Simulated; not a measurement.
Reactions of `BO[C](=C)[GeH3]`.

Computed with an electronic-structure code on PBE0-D4/def2-TZVP structures; ΔE is electronic, products minus reactants. CCSD(T)/CBS adds triple-zeta CCSD(T) − MP2 to the extrapolated MP2 energy (def2 sets, frozen cores). This one scheme is used for every species. def2 core potentials past Kr. For Ge, Te outer-core shells are correlated without core-valence functions, which leaves a few kJ/mol of doubt a bond. Scalar relativity is left out up to krypton. Each species was taken in one conformer, which may not be the lowest.

(1) Order these by ΔE at CCSD(T)/CBS, lowest first. (Best estimate.)
A. `BO[C](=C)[GeH3]` + H₂Te → `C=[C]([GeH3])[TeH]` + `BO`
B. `BO[C](=C)[GeH3]` + `NBN` → `N[BH][GeH3]` + `BOC(=C)N`
C. `BO[C](=C)[GeH3]` + `ClBCl` → `Cl[B](Cl)[GeH3]` + `BOC=C`
D. `BO[C](=C)[GeH3]` + `[SiH3][SiH3]` → `[SiH3][SiH2][GeH3]` + `BOC=C`
E. `BO[C](=C)[GeH3]` + `OCS` → `OC[S][GeH3]` + `BOC=C`
F. `BO[C](=C)[GeH3]` + `N[SiH](O)F` → `O[SiH](F)[NH][GeH3]` + `BOC=C`

Largest T1 diagnostic: 0.014, for `BOC(=C)N`.

Answers

(1) E (-0.70 eV), A (-0.52 eV), D (-0.42 eV), F (-0.27 eV), C (-0.12 eV), B (+1.22 eV).

Wall-clock times of runs on species here: PBE0-D4/def2-TZVP vibrational analysis (12 runs), 1.5 s to 2 min each. They ran on 2 to 4 threads of various AMD EPYC, Arm Neoverse and Intel Xeon processors (where recorded), plus one NVIDIA H100 GPU for one of the runs. Some shared hosts and GPUs; development build.
